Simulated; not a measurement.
Reactions of B$_{2}$FGaH$_{4}$, SMILES `[BH2][Ga]([BH2])[F]`.

Calculated with an electronic-structure code (gas phase, PBE0-D4/def2-TZVP geometries, no zero-point term in ΔE). CCSD(T)/CBS is the MP2 limit (def2-TZVPP, def2-QZVPP) plus CCSD(T) − MP2 in def2-TZVPP, frozen cores. This one scheme is used for every species, atoms too. Functionals use def2-TZVPP. Open shells (•) are unrestricted, without spin–orbit coupling. Spin–orbit coupling would lower the free atoms: a little for B, F; clearly for Ga. Bonds to As, Ga, Se are less sure, by a few kJ/mol each and by 10 to 20 or more in all where they break to atoms, as the def2 sets lack core-valence functions. Scalar relativity is left out up to krypton. Each species was taken in one conformer, which may not be the lowest.

```tsv
reaction	r2SCAN-D4 (kJ/mol)	ωB97M-V (kJ/mol)	CCSD/CBS(def2) (kJ/mol)	CCSD(T)/CBS(def2) (kJ/mol)
`[BH2][Ga]([BH2])[F]` + `CC(O)F` → `BOC(C)F` + `[BH2][GaH][F]`	-154	-157	-149	-150
`[BH2][Ga]([BH2])[F]` → 2 B• + F• + Ga• + 4 H•	2462	2438	2404	2430
`[BH2][Ga]([BH2])[F]` + `[SiH3]C[AsH2]` → `B[AsH]C[SiH3]` + `[BH2][GaH][F]`	-44	-39	-37	-40
`[BH2][Ga]([BH2])[F]` + H₂ → `[BH2][GaH][F]` + BH₃	-25	-33	-31	-27
`[BH2][Ga]([BH2])[F]` + `NCCN` → `BNCCN` + `[BH2][GaH][F]`	-183	-185	-174	-176
`[BH2][Ga]([BH2])[F]` + `N=CF` → `BN=CF` + `[BH2][GaH][F]`	-141	-134	-121	-123
`[BH2][Ga]([BH2])[F]` + `O=C[SeH]` → `B[Se]C=O` + `[BH2][GaH][F]`	-111	-109	-105	-109
`[BH2][Ga]([BH2])[F]` + `C[Si](O)(O)O` → `BO[Si](C)(O)O` + `[BH2][GaH][F]`	-154	-157	-149	-149
`[BH2][Ga]([BH2])[F]` + `[NH2][GaH2]` → `B[NH][GaH2]` + `[BH2][GaH][F]`	-150	-154	-145	-146
`[BH2][Ga]([BH2])[F]` + H₂O → `[BH2][Ga]([OH])[F]` + BH₃	-84	-85	-82	-81
```

Largest T1 diagnostic: 0.016, for `B[Se]C=O`.

Wall-clock times of runs on species here (2 to 14 atoms): PBE0-D4/def2-TZVPP single point (20 runs), 0.05 to 10 s each on 2 to 4 threads, plus one NVIDIA H100 GPU for one of the runs; PBE0-D4/def2-TZVP vibrational analysis (16 runs), 0.15 s to 3.9 min each on 2 to 4 threads. They ran on various AMD EPYC, Arm Neoverse and Intel Xeon processors (where recorded). Some hosts and some GPUs were shared, so the times are rough. The program was a development build.
